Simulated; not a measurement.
Reactions of `OC[SiH2]O`.

Computed with an electronic-structure code on PBE0-D4/def2-TZVP structures; ΔE is electronic, products minus reactants. CBS: MP2 limit from def2 TZ/QZ plus the TZ coupled-cluster correction, frozen cores. This one scheme is used for every species. Functionals use def2-TZVPP. def2 core potentials past Kr. For Ge, Se, Te outer-core shells are correlated without core-valence functions, which leaves a few kJ/mol of doubt a bond. Scalar relativity is left out up to krypton. One conformer a species, not always the lowest.

```json
{"reaction": "`OC[SiH2]O` + `NC=O` → `O=C[SiH](O)CO` + NH₃", "CCSD/CBS(def2) (kJ/mol)": "42", "HF/CBS(def2) (kJ/mol)": "62", "r2SCAN-D4 (kJ/mol)": "57", "MP2/CBS(def2) (kJ/mol)": "46", "CCSD(T)/CBS(def2) (kJ/mol)": "41"}
{"reaction": "`OC[SiH2]O` + `C[SeH]` → `C[Se]CO` + `O[SiH3]`", "CCSD/CBS(def2) (kJ/mol)": "11", "HF/CBS(def2) (kJ/mol)": "13", "r2SCAN-D4 (kJ/mol)": "10", "MP2/CBS(def2) (kJ/mol)": "5", "CCSD(T)/CBS(def2) (kJ/mol)": "9"}
{"reaction": "`OC[SiH2]O` + H₂ → `O[SiH3]` + CH₃OH", "CCSD/CBS(def2) (kJ/mol)": "-37", "HF/CBS(def2) (kJ/mol)": "-63", "r2SCAN-D4 (kJ/mol)": "-27", "MP2/CBS(def2) (kJ/mol)": "-28", "CCSD(T)/CBS(def2) (kJ/mol)": "-32"}
{"reaction": "`OC[SiH2]O` + `CN[SiH3]` → `CN([SiH3])[SiH2]O` + CH₃OH", "CCSD/CBS(def2) (kJ/mol)": "-90", "HF/CBS(def2) (kJ/mol)": "-92", "r2SCAN-D4 (kJ/mol)": "-85", "MP2/CBS(def2) (kJ/mol)": "-95", "CCSD(T)/CBS(def2) (kJ/mol)": "-91"}
{"reaction": "`OC[SiH2]O` + `F[Si](S)(Cl)Cl` → `O[SiH2]S[Si](F)(Cl)Cl` + CH₃OH", "CCSD/CBS(def2) (kJ/mol)": "-92", "HF/CBS(def2) (kJ/mol)": "-90", "r2SCAN-D4 (kJ/mol)": "-95", "MP2/CBS(def2) (kJ/mol)": "-101", "CCSD(T)/CBS(def2) (kJ/mol)": "-94"}
{"reaction": "`OC[SiH2]O` + `N[SiH2]F` → `OCN[SiH2]F` + `O[SiH3]`", "CCSD/CBS(def2) (kJ/mol)": "27", "HF/CBS(def2) (kJ/mol)": "17", "r2SCAN-D4 (kJ/mol)": "28", "MP2/CBS(def2) (kJ/mol)": "29", "CCSD(T)/CBS(def2) (kJ/mol)": "28"}
{"reaction": "`OC[SiH2]O` + `O[Si](F)(Cl)Cl` → `O[SiH2]O[Si](F)(Cl)Cl` + CH₃OH", "CCSD/CBS(def2) (kJ/mol)": "-150", "HF/CBS(def2) (kJ/mol)": "-172", "r2SCAN-D4 (kJ/mol)": "-141", "MP2/CBS(def2) (kJ/mol)": "-149", "CCSD(T)/CBS(def2) (kJ/mol)": "-147"}
{"reaction": "`OC[SiH2]O` + `O=CC(F)[TeH]` → `OC[SiH2][TeH]` + `O=CC(O)F`", "CCSD/CBS(def2) (kJ/mol)": "36", "HF/CBS(def2) (kJ/mol)": "28", "r2SCAN-D4 (kJ/mol)": "34", "MP2/CBS(def2) (kJ/mol)": "43", "CCSD(T)/CBS(def2) (kJ/mol)": "37"}
{"reaction": "`OC[SiH2]O` + `[F][GeH2][C]1=CC1` → `OC[SiH](O)F` + `[GeH3][C]1=CC1`", "CCSD/CBS(def2) (kJ/mol)": "-107", "HF/CBS(def2) (kJ/mol)": "-100", "r2SCAN-D4 (kJ/mol)": "-104", "MP2/CBS(def2) (kJ/mol)": "-107", "CCSD(T)/CBS(def2) (kJ/mol)": "-106"}
{"reaction": "`OC[SiH2]O` + `BO[SiH2]S` → `OC[SiH](O)S` + `BO[SiH3]`", "CCSD/CBS(def2) (kJ/mol)": "-9", "HF/CBS(def2) (kJ/mol)": "-6", "r2SCAN-D4 (kJ/mol)": "-11", "MP2/CBS(def2) (kJ/mol)": "-11", "CCSD(T)/CBS(def2) (kJ/mol)": "-10"}
```

Largest T1 diagnostic: 0.016, for `NC=O`.

Wall times of runs on species here (2 to 14 atoms): PBE0-D4/def2-TZVPP single point (26 runs), 0.05 to 10 s each on 2 to 4 threads, plus one NVIDIA H100 GPU for 3 of the runs; r2SCAN-D4/def2-TZVPP single point (26 runs), 0.2 to 11 s each on 2 to 4 threads, plus one NVIDIA H100 GPU for 3 of the runs; PBE0-D4/def2-TZVP relaxation (26 runs), 0.15 s to 3.4 min each on 2 to 4 threads, plus one NVIDIA H100 GPU for 3 of the runs; CCSD(T)/def2-TZVPP single point (26 runs), 0.1 s to 6.7 min each on 2 to 4 threads, plus one NVIDIA H100 GPU for 4 of the runs; PBE0-D4/def2-TZVP vibrational analysis (17 runs), 0.15 s to 4.8 min each on 2 to 4 threads. They ran on various AMD EPYC, Arm Neoverse and Intel Xeon processors (where recorded). Some hosts and some GPUs were shared, so the times are rough. The program was a development build.
